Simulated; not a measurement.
The multiplicity was assumed; other spin states weren't computed. def2 core potentials replace the inner electrons of Hf, Zr.

Species: Zr3Hf3O4(OH)4(HCO2)12, Hf on one face (charge 0, multiplicity 1).

Level of theory: PBE-D3(BJ)/def2-SVP. No frequencies were computed at this level.

Input:
```yaml
crystal:
  periodic: [false, false, false]
  atoms:
    - { symbol: Hf, position_ang: [2.465, -0.0139, -0.0127] }
    - { symbol: Hf, position_ang: [-0.0116, 2.4653, -0.0141] }
    - { symbol: Hf, position_ang: [-0.0138, -0.012, 2.4654] }
    - { symbol: Zr, position_ang: [-2.4439, -0.0033, -0.0041] }
    - { symbol: Zr, position_ang: [-0.0064, -2.4432, -0.0021] }
    - { symbol: Zr, position_ang: [-0.0047, -0.0055, -2.443] }
    - { symbol: O, position_ang: [1.626, 1.6254, 1.6238] }
    - { symbol: H, position_ang: [2.1891, 2.1882, 2.1858] }
    - { symbol: O, position_ang: [1.0471, 1.0457, -1.0395] }
    - { symbol: O, position_ang: [1.0457, -1.0389, 1.0475] }
    - { symbol: O, position_ang: [1.5434, -1.559, -1.5576] }
    - { symbol: H, position_ang: [2.1151, -2.1175, -2.1163] }
    - { symbol: O, position_ang: [-1.0383, 1.0473, 1.0458] }
    - { symbol: O, position_ang: [-1.5576, 1.5457, -1.5574] }
    - { symbol: H, position_ang: [-2.1149, 2.1181, -2.1166] }
    - { symbol: O, position_ang: [-1.5594, -1.5568, 1.5465] }
    - { symbol: H, position_ang: [-2.1182, -2.1146, 2.1188] }
    - { symbol: O, position_ang: [-1.0124, -1.011, -1.0103] }
    - { symbol: O, position_ang: [3.5955, 1.9949, -0.1584] }
    - { symbol: O, position_ang: [1.9979, 3.5939, -0.1616] }
    - { symbol: C, position_ang: [3.1658, 3.1628, -0.3148] }
    - { symbol: H, position_ang: [3.9219, 3.9176, -0.6287] }
    - { symbol: O, position_ang: [3.5941, -0.1609, 1.9966] }
    - { symbol: O, position_ang: [1.9956, -0.1602, 3.5946] }
    - { symbol: C, position_ang: [3.1638, -0.3133, 3.1648] }
    - { symbol: H, position_ang: [3.9214, -0.6147, 3.9228] }
    - { symbol: O, position_ang: [3.5795, -2.0125, 0.1168] }
    - { symbol: O, position_ang: [1.9624, -3.5794, 0.1183] }
    - { symbol: C, position_ang: [3.1317, -3.1715, 0.2989] }
    - { symbol: H, position_ang: [3.872, -3.9307, 0.6415] }
    - { symbol: O, position_ang: [3.582, 0.1102, -2.0094] }
    - { symbol: O, position_ang: [1.9662, 0.1165, -3.5777] }
    - { symbol: C, position_ang: [3.1349, 0.2972, -3.168] }
    - { symbol: H, position_ang: [3.875, 0.646, -3.9245] }
    - { symbol: O, position_ang: [-0.157, 3.5947, 1.9958] }
    - { symbol: O, position_ang: [-0.1575, 1.9969, 3.5945] }
    - { symbol: C, position_ang: [-0.3112, 3.1648, 3.1639] }
    - { symbol: H, position_ang: [-0.6153, 3.9223, 3.9211] }
    - { symbol: O, position_ang: [-2.0072, 3.5835, 0.1145] }
    - { symbol: O, position_ang: [-3.5763, 1.9685, 0.1176] }
    - { symbol: C, position_ang: [-3.1662, 3.1368, 0.2998] }
    - { symbol: H, position_ang: [-3.9229, 3.8773, 0.6475] }
    - { symbol: O, position_ang: [0.1191, 3.5802, -2.0123] }
    - { symbol: O, position_ang: [0.1207, 1.963, -3.5793] }
    - { symbol: C, position_ang: [0.3007, 3.1325, -3.1715] }
    - { symbol: H, position_ang: [0.6563, 3.8698, -3.9275] }
    - { symbol: O, position_ang: [-2.0113, 0.118, 3.5813] }
    - { symbol: O, position_ang: [-3.5791, 0.1202, 1.965] }
    - { symbol: C, position_ang: [-3.1698, 0.3037, 3.1334] }
    - { symbol: H, position_ang: [-3.9268, 0.6535, 3.8726] }
    - { symbol: O, position_ang: [0.1152, -2.008, 3.5834] }
    - { symbol: O, position_ang: [0.116, -3.5773, 1.9685] }
    - { symbol: C, position_ang: [0.2978, -3.1676, 3.137] }
    - { symbol: H, position_ang: [0.6461, -3.9243, 3.8771] }
    - { symbol: O, position_ang: [-3.5676, -1.9759, -0.1313] }
    - { symbol: O, position_ang: [-1.9789, -3.5661, -0.1292] }
    - { symbol: C, position_ang: [-3.1465, -3.1441, -0.3015] }
    - { symbol: H, position_ang: [-3.9016, -3.8989, -0.624] }
    - { symbol: O, position_ang: [-3.5672, -0.1298, -1.9762] }
    - { symbol: O, position_ang: [-1.9778, -0.1325, -3.5657] }
    - { symbol: C, position_ang: [-3.1459, -0.3018, -3.1441] }
    - { symbol: H, position_ang: [-3.9011, -0.6243, -3.8988] }
    - { symbol: O, position_ang: [-0.1331, -3.5664, -1.9753] }
    - { symbol: O, position_ang: [-0.1315, -1.9781, -3.5658] }
    - { symbol: C, position_ang: [-0.3009, -3.1462, -3.1442] }
    - { symbol: H, position_ang: [-0.6294, -3.9002, -3.8975] }
basis:
  gaussian: { orbitals: def2-svp }
hamiltonian:
  xc: pbe
  dispersion: d3bj
relax:
  max_steps: 150
  f_tol: 0.02
scf:
  lower_state_search: light
```

Output:

```
[...]
9176 factors; their error is unknown
mean field evaluation 1: about -85788.1776 eV, gradient 2.4e2 eV
mean field evaluation 2: about -84930.5018 eV, gradient 6.6e2 eV
mean field evaluation 4: about -85881.3298 eV, gradient 6.8e1 eV
mean field evaluation 8: about -85890.4639 eV, gradient 1.8e0 eV
mean field evaluation 16: about -85890.0427 eV, gradient 1.5e-1 eV
mean field -85890.04278435 eV, -3156.4008539628 hartree, gradient 5.6e-5 eV, S^2 0.000000; 0 other end points of the search recorded, 0 dependent functions left out
reference -85890.04293145 eV, -3156.4008593687 hartree; 208, 208 occupied and 677, 677 virtual orbitals, 9176 factors
relax step   1: F+E_penalty+E_count = -85894.02202480 eV  Δ(F+E_penalty+E_count) = +0.000e0 eV  max|allowed force component| = 3.433e0 eV/Å  Δτ_max = 0.0000 Å  (41 SCF iters, accepted)
these checks for a lower state are left out or cut short: starts, cluster_reference, orbital_swaps, neighbouring_geometries, increment
9176 factors; their error is unknown
mean field evaluation 32: about -85892.2576 eV, gradient 3.2e-3 eV
mean field -85892.25763855 eV, -3156.4822483535 hartree, gradient 2.4e-5 eV, S^2 0.000000; 0 other end points of the search recorded, 0 dependent functions left out
reference -85892.25778548 eV, -3156.4822537531 hartree; 208, 208 occupied and 677, 677 virtual orbitals, 9176 factors
relax step   2: F+E_penalty+E_count = -85896.22832037 eV  Δ(F+E_penalty+E_count) = -2.206e0 eV  max|allowed force component| = 1.240e0 eV/Å  Δτ_max = 0.1985 Å  (42 SCF iters, accepted)
these checks for a lower state are left out or cut short: starts, cluster_reference, orbital_swaps, neighbouring_geometries, increment
9176 factors; their error is unknown
mean field -85892.21405391 eV, -3156.4806466476 hartree, gradient 1.2e-5 eV, S^2 0.000000; 0 other end points of the search recorded, 0 dependent functions left out
reference -85892.21420149 eV, -3156.4806520709 hartree; 208, 208 occupied and 677, 677 virtual orbitals, 9176 factors
relax step   3: F+E_penalty+E_count = -85896.20485476 eV  Δ(F+E_penalty+E_count) = +2.347e-2 eV  max|allowed force component| = 1.362e0 eV/Å  Δτ_max = 0.1945 Å  (43 SCF iters, rejected (line search))
these checks for a lower state are left out or cut short: starts, cluster_reference, orbital_swaps, neighbouring_geometries, increment
9176 factors; their error is unknown
mean field -85892.70975049 eV, -3156.4988631609 hartree, gradient 1.4e-5 eV, S^2 0.000000; 0 other end points of the search recorded, 0 dependent functions left out
reference -85892.70989784 eV, -3156.4988685757 hartree; 208, 208 occupied and 677, 677 virtual orbitals, 9176 factors
relax step   4: F+E_penalty+E_count = -85896.69786064 eV  Δ(F+E_penalty+E_count) = -4.695e-1 eV  max|allowed force component| = 4.747e-1 eV/Å  Δτ_max = 0.0949 Å  (42 SCF iters, accepted)
these checks for a lower state are left out or cut short: starts, cluster_reference, orbital_swaps, neighbouring_geometries, increment
9176 factors; their error is unknown
mean field -85892.96606535 eV, -3156.5082825581 hartree, gradient 1.1e-5 eV, S^2 0.000000; 0 other end points of the search recorded, 0 dependent functions left out
reference -85892.96621326 eV, -3156.5082879938 hartree; 208, 208 occupied and 677, 677 virtual orbitals, 9176 factors
relax step   5: F+E_penalty+E_count = -85896.96484434 eV  Δ(F+E_penalty+E_count) = -2.670e-1 eV  max|allowed force component| = 2.523e-1 eV/Å  Δτ_max = 0.0976 Å  (42 SCF iters, accepted)
these checks for a lower state are left out or cut short: starts, cluster_reference, orbital_swaps, neighbouring_geometries, increment
9176 factors; their error is unknown
mean field evaluation 64: about -85893.0996 eV, gradient 4.7e-4 eV
mean field -85893.09963365 eV, -3156.5131911026 hartree, gradient 9.3e-6 eV, S^2 0.000000; 0 other end points of the search recorded, 0 dependent functions left out
reference -85893.09978268 eV, -3156.5131965794 hartree; 208, 208 occupied and 677, 677 virtual orbitals, 9176 factors
relax step   6: F+E_penalty+E_count = -85897.08584748 eV  Δ(F+E_penalty+E_count) = -1.210e-1 eV  max|allowed force component| = 1.347e-1 eV/Å  Δτ_max = 0.1500 Å  (41 SCF iters, accepted)
these checks for a lower state are left out or cut short: starts, cluster_reference, orbital_swaps, neighbouring_geometries, increment
9176 factors; their error is unknown
mean field -85893.12417508 eV, -3156.5140929835 hartree, gradient 1.4e-5 eV, S^2 0.000000; 0 other end points of the search recorded, 0 dependent functions left out
reference -85893.12432456 eV, -3156.5140984768 hartree; 208, 208 occupied and 677, 677 virtual orbitals, 9176 factors
relax step   7: F+E_penalty+E_count = -85897.11243231 eV  Δ(F+E_penalty+E_count) = -2.658e-2 eV  max|allowed force component| = 5.649e-2 eV/Å  Δτ_max = 0.0695 Å  (35 SCF iters, accepted)
these checks for a lower state are left out or cut short: starts, cluster_reference, orbital_swaps, neighbouring_geometries, increment
9176 factors; their error is unknown
mean field -85893.12645846 eV, -3156.5141768964 hartree, gradient 1.2e-5 eV, S^2 0.000000; 0 other end points of the search recorded, 0 dependent functions left out
reference -85893.12660805 eV, -3156.5141823936 hartree; 208, 208 occupied and 677, 677 virtual orbitals, 9176 factors
relax step   8: F+E_penalty+E_count = -85897.11609373 eV  Δ(F+E_penalty+E_count) = -3.661e-3 eV  max|allowed force component| = 8.157e-2 eV/Å  Δτ_max = 0.0225 Å  (36 SCF iters, accepted)
these checks for a lower state are left out or cut short: starts, cluster_reference, orbital_swaps, neighbouring_geometries, increment
9176 factors; their error is unknown
mean field -85893.12872479 eV, -3156.5142601823 hartree, gradient 1.3e-5 eV, S^2 0.000000; 0 other end points of the search recorded, 0 dependent functions left out
reference -85893.12887441 eV, -3156.5142656807 hartree; 208, 208 occupied and 677, 677 virtual orbitals, 9176 factors
relax step   9: F+E_penalty+E_count = -85897.11853642 eV  Δ(F+E_penalty+E_count) = -2.443e-3 eV  max|allowed force component| = 9.990e-3 eV/Å  Δτ_max = 0.0140 Å  (36 SCF iters, accepted)
9176 factors; their error is unknown
mean field evaluation 96: about -85893.0094 eV, gradient 1.8e1 eV
mean field -85893.12872479 eV, -3156.5142601823 hartree, gradient 1.3e-5 eV, S^2 0.000000; 1 other end points of the search recorded, 0 dependent functions left out
reference -85893.12887441 eV, -3156.5142656807 hartree; 208, 208 occupied and 677, 677 virtual orbitals, 9176 factors
Total energy: -85897.11868604 eV, -3156.6608885538 hartree
Atom 0 at     2.512808    -0.004260    -0.002722 Å, force     0.009990    -0.003404    -0.003907 eV/Å
Atom 1 at    -0.000981     2.512733    -0.003627 Å, force    -0.003081     0.009955    -0.004050 eV/Å
Atom 2 at    -0.002460    -0.001489     2.512801 Å, force    -0.003622    -0.003438     0.009615 eV/Å
Atom 3 at    -2.510524     0.001901     0.000443 Å, force    -0.006790     0.005419     0.005326 eV/Å
Atom 4 at    -0.001230    -2.510528     0.001484 Å, force     0.005203    -0.006321     0.005244 eV/Å
Atom 5 at     0.000253    -0.000738    -2.510518 Å, force     0.005826     0.006011    -0.006595 eV/Å
Atom 6 at     1.408556     1.407282     1.406893 Å, force    -0.000193    -0.000029     0.000439 eV/Å
Atom 7 at     1.970979     1.969012     1.968424 Å, force    -0.000801    -0.000949    -0.000920 eV/Å
Atom 8 at     1.039637     1.037855    -1.044664 Å, force    -0.002366    -0.002702     0.000108 eV/Å
Atom 9 at     1.038388    -1.044388     1.039427 Å, force    -0.002374    -0.000158    -0.002662 eV/Å
Atom 10 at     1.412263    -1.411543    -1.409453 Å, force    -0.005183     0.000945     0.001063 eV/Å
Atom 11 at     1.958352    -1.981675    -1.978648 Å, force     0.004642     0.002305     0.002056 eV/Å
Atom 12 at    -1.043478     1.040154     1.038699 Å, force    -0.000047    -0.002600    -0.002458 eV/Å
Atom 13 at    -1.409184     1.413389    -1.410494 Å, force     0.000387    -0.005534     0.001076 eV/Å
Atom 14 at    -1.978371     1.960093    -1.980049 Å, force     0.001981     0.004661     0.001936 eV/Å
Atom 15 at    -1.410914    -1.408519     1.413798 Å, force     0.001124     0.001021    -0.005259 eV/Å
Atom 16 at    -1.980603    -1.977401     1.960685 Å, force     0.001829     0.002248     0.004453 eV/Å
Atom 17 at    -1.043661    -1.042770    -1.042489 Å, force    -0.000427    -0.000668     0.000029 eV/Å
Atom 18 at     3.575084     1.963463    -0.064928 Å, force    -0.000041    -0.003902     0.000188 eV/Å
Atom 19 at     1.968002     3.572650    -0.065562 Å, force    -0.003506    -0.000277     0.000162 eV/Å
Atom 20 at     3.166842     3.162809    -0.122237 Å, force     0.001424     0.001878     0.000647 eV/Å
Atom 21 at     3.955784     3.950688    -0.223961 Å, force    -0.000102    -0.000139     0.001203 eV/Å
Atom 22 at     3.573975    -0.065271     1.965577 Å, force    -0.000096     0.000156    -0.003701 eV/Å
Atom 23 at     1.965961    -0.063706     3.573824 Å, force    -0.003745     0.000240    -0.000096 eV/Å
Atom 24 at     3.165008    -0.121312     3.164745 Å, force     0.001517     0.000570     0.001611 eV/Å
Atom 25 at     3.953450    -0.222709     3.953166 Å, force    -0.000121     0.001189    -0.000124 eV/Å
Atom 26 at     3.576814    -1.967173     0.066402 Å, force    -0.003786     0.000429     0.000623 eV/Å
Atom 27 at     1.969812    -3.577302     0.067065 Å, force    -0.008428    -0.001429     0.000294 eV/Å
Atom 28 at     3.167739    -3.166795     0.123962 Å, force     0.008800     0.004976    -0.000165 eV/Å
Atom 29 at     3.956986    -3.954443     0.226993 Å, force    -0.001208    -0.000276    -0.001138 eV/Å
Atom 30 at     3.578076     0.062469    -1.964959 Å, force    -0.003772     0.000731     0.000304 eV/Å
Atom 31 at     1.972105     0.063060    -3.576132 Å, force    -0.008362     0.000049    -0.000986 eV/Å
Atom 32 at     3.169792     0.119586    -3.164883 Å, force     0.008439    -0.000136     0.004816 eV/Å
Atom 33 at     3.959607     0.221849    -3.952066 Å, force    -0.001290    -0.001342    -0.000240 eV/Å
Atom 34 at    -0.061565     3.574730     1.964285 Å, force     0.000147     0.000091    -0.003801 eV/Å
Atom 35 at    -0.062423     1.967299     3.573124 Å, force     0.000151    -0.003785    -0.000058 eV/Å
Atom 36 at    -0.118398     3.166281     3.163589 Å, force     0.000577     0.001445     0.001528 eV/Å
Atom 37 at    -0.218999     3.955129     3.951704 Å, force     0.001204    -0.000114    -0.000140 eV/Å
Atom 38 at    -1.962464     3.579269     0.064169 Å, force     0.000254    -0.003529     0.000777 eV/Å
Atom 39 at    -3.574826     1.974486     0.065000 Å, force    -0.001283    -0.008076     0.000186 eV/Å
Atom 40 at    -3.162673     3.171865     0.121577 Å, force     0.004715     0.008200    -0.000200 eV/Å
Atom 41 at    -3.949250     3.962243     0.224166 Å, force    -0.000207    -0.001274    -0.001265 eV/Å
Atom 42 at     0.067739     3.577086    -1.966240 Å, force     0.000618    -0.003781     0.001025 eV/Å
Atom 43 at     0.066356     1.970618    -3.576927 Å, force     0.000149    -0.008460    -0.001291 eV/Å
Atom 44 at     0.124189     3.168369    -3.166037 Å, force    -0.000059     0.008731     0.004318 eV/Å
Atom 45 at     0.227054     3.957825    -3.953489 Å, force    -0.001062    -0.001036    -0.000417 eV/Å
Atom 46 at    -1.964681     0.068555     3.577998 Å, force     0.000531     0.000504    -0.003663 eV/Å
Atom 47 at    -3.576020     0.068644     1.972179 Å, force    -0.001364     0.000301    -0.007835 eV/Å
Atom 48 at    -3.164591     0.126157     3.169771 Å, force     0.004696    -0.000133     0.008200 eV/Å
Atom 49 at    -3.951636     0.229893     3.959525 Å, force    -0.000267    -0.001276    -0.001079 eV/Å
Atom 50 at     0.064373    -1.963088     3.578947 Å, force     0.000719     0.000379    -0.003809 eV/Å
Atom 51 at     0.063306    -3.575207     1.973914 Å, force     0.000001    -0.001234    -0.008307 eV/Å
Atom 52 at     0.120609    -3.163286     3.171332 Å, force     0.000039     0.004631     0.008503 eV/Å
Atom 53 at     0.222766    -3.950058     3.961559 Å, force    -0.001200    -0.000376    -0.001136 eV/Å
Atom 54 at    -3.577796    -1.966002    -0.062537 Å, force     0.000883     0.002440    -0.001219 eV/Å
Atom 55 at    -1.970273    -3.575513    -0.061854 Å, force     0.002746     0.001030    -0.001118 eV/Å
Atom 56 at    -3.168559    -3.164813    -0.120621 Å, force    -0.002260    -0.002156    -0.000376 eV/Å
Atom 57 at    -3.957411    -3.952745    -0.225351 Å, force    -0.000179    -0.000176     0.000605 eV/Å
Atom 58 at    -3.576705    -0.061874    -1.967951 Å, force     0.000667    -0.001351     0.002541 eV/Å
Atom 59 at    -1.968278    -0.063841    -3.576550 Å, force     0.002660    -0.001261     0.001072 eV/Å
Atom 60 at    -3.166834    -0.121346    -3.166481 Å, force    -0.002143    -0.000241    -0.002462 eV/Å
Atom 61 at    -3.955332    -0.226163    -3.954758 Å, force    -0.000130     0.000522    -0.000166 eV/Å
Atom 62 at    -0.065636    -3.577404    -1.966608 Å, force    -0.001132     0.000896     0.002510 eV/Å
Atom 63 at    -0.064522    -1.969556    -3.575812 Å, force    -0.001280     0.002383     0.000910 eV/Å
Atom 64 at    -0.123753    -3.167891    -3.165319 Å, force    -0.000436    -0.002489    -0.002581 eV/Å
Atom 65 at    -0.228934    -3.956534    -3.953401 Å, force     0.000426    -0.000283    -0.000143 eV/Å
Dipole moment:     0.009806     0.009493     0.009771 e Å
```

Cost: around 100 core-minutes (rough).
